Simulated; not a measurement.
Spin states of [GeH2]+, started from a rough parent molecule geometry. Each multiplicity (2, 4) was relaxed separately from this start (or a copy with other small noise):

```xyz
3

Ge     0.0139    -0.0184     0.7781
H     -0.0150    -1.1051    -0.3844
H      0.0010     1.1235    -0.3936
```

Charge 1. Energies are electronic, without zero-point terms. Only these multiplicities were tried. The multiplicity alone is fixed; the spatial state is the one that the search reached.

Task: Which multiplicity is lowest with PBE/def2-TZVP (unrestricted), and by how much?

Result: Doublet < quartet. The doublet lies lowest; the quartet follows 78.3 kcal/mol above it.

```tsv
state	ΔE (kcal/mol)	<S²>	point group	bonding	Hessian
doublet	0.0	0.75	C2v	same bonds, bent, 121°	minimum
quartet	78.3	3.76	C2v	same bonds, bent, 78°	minimum
```

- doublet: distances Ge1–H2 1.571 Å, Ge1–H3 1.571 Å; angles at Ge1 121°.
- quartet: distances Ge1–H2 1.761 Å, Ge1–H3 1.759 Å; angles at Ge1 78°.
